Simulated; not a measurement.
Values are calculated unless marked as measured or tabulated.
Species: Ds I. Configuration: [Rn] 5f14 6d9 7s1 (a chosen configuration; the ground configuration is not known).

Level of theory: scalar-relativistic Kohn-Sham, SCAN, spin-polarised, spherical densities, finite nucleus; open shells are filled with parallel spins first (spin-orbit coupling, left out, can overturn this in heavy ions); meta-GGA in the generalised Kohn-Sham scheme; Fermi nuclear charge, rms radius 6.05 fm (estimated from 0.836 A^(1/3) + 0.57 fm) (a radial shooting solver on a logarithmic mesh with Libxc functionals).

Energy parts (hartree):
| part | energy |
|---|---|
| total | -44681.0142 |
| kinetic | 58220.4859 |
| electron-nucleus | -118266.7522 |
| Hartree | 16025.5493 |
| exchange-correlation | -660.2972 |

Orbitals (lengths in bohr, moments of r in powers of bohr; <r^-3> diverges for s and p1/2; r(max) is where P^2 peaks):
| orbital | occ. | eigenvalue (hartree) | <r^-3> | r(max) |
|---|---|---|---|---|
| 1s up | 1 | -6728.586 | - | 0.005533 |
| 1s down | 1 | -6728.585 | - | 0.005533 |
| 2s up | 1 | -1358.977 | - | 0.03553 |
| 2s down | 1 | -1358.976 | - | 0.03553 |
| 2p up | 3 | -1034.209 | 106500 | 0.03263 |
| 2p down | 3 | -1034.208 | 106500 | 0.03263 |
| 3s up | 1 | -362.8283 | - | 0.1025 |
| 3s down | 1 | -362.8278 | - | 0.1025 |
| 3p up | 3 | -275.7477 | 27830 | 0.1104 |
| 3p down | 3 | -275.7472 | 27830 | 0.1104 |
| 3d up | 5 | -220.6143 | 2503 | 0.09155 |
| 3d down | 5 | -220.6133 | 2503 | 0.09155 |
| 4s up | 1 | -102.6764 | - | 0.2274 |
| 4s down | 1 | -102.6750 | - | 0.2274 |
| 4p up | 3 | -74.43726 | 8014 | 0.2528 |
| 4p down | 3 | -74.43612 | 8014 | 0.2528 |
| 4d up | 5 | -53.35349 | 679.0 | 0.2556 |
| 4d down | 5 | -53.35194 | 679.0 | 0.2556 |
| 4f up | 7 | -33.52465 | 158.8 | 0.2162 |
| 4f down | 7 | -33.52295 | 158.8 | 0.2162 |
| 5s up | 1 | -25.94653 | - | 0.4549 |
| 5s down | 1 | -25.94436 | - | 0.4549 |
| 5p up | 3 | -16.65421 | 2234 | 0.5190 |
| 5p down | 3 | -16.65300 | 2234 | 0.5190 |
| 5d up | 5 | -9.03531 | 167.0 | 0.5708 |
| 5d down | 5 | -9.03328 | 167.1 | 0.5709 |
| 6s up | 1 | -4.31026 | - | 0.9141 |
| 6s down | 1 | -4.29820 | - | 0.9139 |
| 5f up | 7 | -2.06038 | 27.33 | 0.6381 |
| 5f down | 7 | -2.05449 | 27.39 | 0.6379 |
| 6p up | 3 | -1.94112 | 404.3 | 1.111 |
| 6p down | 3 | -1.92473 | 404.8 | 1.110 |
| 7s up | 1 | -0.31312 | - | 2.246 |
| 6d up | 5 | -0.22741 | 14.45 | 1.496 |
| 6d down | 4 | -0.20135 | 14.81 | 1.491 |

The highest occupied level is 6d down at -5.479 eV. The density falls to 0.001 e/bohr^3 at r = 4.42 bohr. The electron density at the nucleus is 3.361e+07 e/bohr^3 (large components only). The spin density at the nucleus is 1194 e/bohr^3 (1s 3, 2s 1, 3s 3, 4s 5, 5s 7, 6s -29, 7s 1202). Summed over all electrons, <r^2> = 79.19 bohr^2, which gives a Langevin (diamagnetic) susceptibility term of -62.7 x 10^-6 cm^3/mol. Spin moment in Bohr magnetons: 2.

Run on one thread of a shared host, so times are rough (Arm Neoverse V2): 0.32 s of CPU time, 0.32 s wall, 12 iterations on 2440 mesh points.

Empty levels of this run are not shown, since the potential may be unsettled where no density lies.
